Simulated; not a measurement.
Computed with an electronic-structure code on PBE0-D4/def2-TZVP structures; ΔE is electronic, products minus reactants. CCSD(T)/CBS is the MP2 limit (def2-TZVPP, def2-QZVPP) plus CCSD(T) − MP2 in def2-TZVPP, frozen cores. Double bonds are as drawn, so ΔE can hold a change between cis and trans. DFT in def2-TZVPP. For Br, Ga outer-core shells are correlated without core-valence functions, which leaves a few kJ/mol of doubt a bond. Scalar relativity is left out up to krypton. Each species was taken in one conformer, which may not be the lowest.

Consider the redistribution: `C[SiH2][GaH][NH2]` + `[SiH3]/C=C/Br` → `C[SiH2][GaH][Br]` + `N/C=C/[SiH3]`.

CCSD(T)/CBS gives -24.8 kcal/mol.

Q: Another level gave -28.2 kcal/mol. Which?
A. PBE0/def2-TZVPP
B. HF/def2-TZVPP
C. MP2/def2-TZVPP
D. ωB97M-V/def2-TZVPP

A: D. ωB97M-V -28.2, MP2/def2-TZVPP -24.8, HF/def2-TZVPP -33.0, PBE0 -29.8 kcal/mol.

Largest T1 diagnostic among the species: 0.014.

From PBE to PBE0 (25 % exact exchange), in def2-TZVPP and without D4, ΔE moves by −2.1 kcal/mol. In def2-TZVPP, CCSD(T) changes the Hartree–Fock value by +8.2 kcal/mol (the triples alone add +0.9 kcal/mol) and MP2 changes it by +8.2 kcal/mol.

CCSD(T)/CBS has its own doubt, a few kJ/mol and more with outer-core shells, so smaller differences from it don't rank the levels.

Wall times of runs on species here (9 to 12 atoms): PBE0-D4/def2-TZVPP single point (4 runs), 2.9 to 4.4 s each; wB97M-V/def2-TZVPP single point (4 runs), 12 to 17 s each; PBE0-D4/def2-TZVP relaxation (4 runs), 24 s to 2.2 min each; CCSD(T)/def2-TZVPP single point (4 runs), 2.8 to 5.3 min each. They ran on 2 to 4 threads of various AMD EPYC and Arm Neoverse processors. The hosts were shared, and the program was a development build.
